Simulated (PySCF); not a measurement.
A mixed set of molecules. Method: PySCF, TDDFT CAM-B3LYP/def2-SVPD, vertical, gas phase, core orbitals frozen in the response. Geometries: PBE0-D3(BJ)/def2-SVP; one conformer of each isolated species. Triplets are in the Tamm–Dancoff approximation. Relativistic effects are left out although some hold elements past zinc.

Problem. Rank by computed lowest singlet excitation energy, lowest first.
A. `CSC` (C2H6S)
B. `[Br][Ga]([Br])[Br]` (GaBr3)
C. `[F][GaH2]` (FGaH2)
D. `CCCS(C)(=O)=O` (C4H10O2S)
E. `C[O][GeH2][PH2]` (CH7GeOP)
F. `[NH]([SiH3])[AlH2]` (AlH6NSi)

Solution. B (5.26 eV), A (5.46 eV), C (5.74 eV), F (6.11 eV), E (6.57 eV), D (7.46 eV).

| SMILES | S1 (eV) | HOMO (eV) | f (S1) | α (au) | first f ≥ 0.01 (nm) | S1 mainly |
| --- | --- | --- | --- | --- | --- | --- |
| [Br][Ga]([Br])[Br] | 5.26 | -10.02 | 0.000 | 92.0 | 218 | H→L (97%) |
| CSC | 5.46 | -7.65 | 0.000 | 48.5 | 208 | H→L+1 (83%) |
| [H][Ga]([H])[F] | 5.74 | -10.44 | 0.000 | 29.0 | 159 | H→L (100%) |
| [AlH2][NH][SiH3] | 6.11 | -9.10 | 0.000 | 64.4 | 199 | H-1→L (98%) |
| C[O][GeH2][PH2] | 6.57 | -8.94 | 0.053 | 77.3 | 189 | H→L+1 (58%) |
| CCCS(C)(=O)=O | 7.46 | -9.60 | 0.011 | 76.3 | 166 | H→L (84%) |

H and L stand for HOMO and LUMO.

- `[Br][Ga]([Br])[Br]`: Löwdin shares by element: HOMO bromine 100%; LUMO bromine 64%, gallium 36%.
- `CSC`: Löwdin shares by element: HOMO sulfur 70%, carbon 21%; LUMO (one of a set within 0.03 eV) sulfur 35%, carbon 27%, hydrogen 8% or more (atoms not listed hold the other 31%).
- `[H][Ga]([H])[F]`: Löwdin shares by element: HOMO hydrogen 48%, gallium 36%, fluorine 16%; LUMO gallium 68%, hydrogen 22%, fluorine 10%.
- `[AlH2][NH][SiH3]`: Löwdin shares by element: HOMO nitrogen 55%, silicon 16%, hydrogen 8% or more, aluminium 8%; LUMO aluminium 64%, hydrogen 23% or more, nitrogen 10%.
- `C[O][GeH2][PH2]`: Löwdin shares by element: HOMO phosphorus 62%, germanium 16%, hydrogen 13% or more; LUMO germanium 34%, phosphorus 24%, hydrogen 19% or more (atoms not listed hold the other 23%).
- `CCCS(C)(=O)=O`: Löwdin shares by element: HOMO oxygen 50%, carbon 13% or more, sulfur 12% (atoms not listed hold the other 25%); LUMO sulfur 30%, carbon 17% or more, hydrogen 10% or more (atoms not listed hold the other 43%).

Timing: 6 timed runs behind this (TDDFT CAM-B3LYP/def2-SVPD; inputs of 4 to 17 atoms) took 2.5 s to 7.3 min of wall time each (median 74 s), on one thread of Arm Neoverse V1 (where recorded). Some hosts were shared with other jobs.
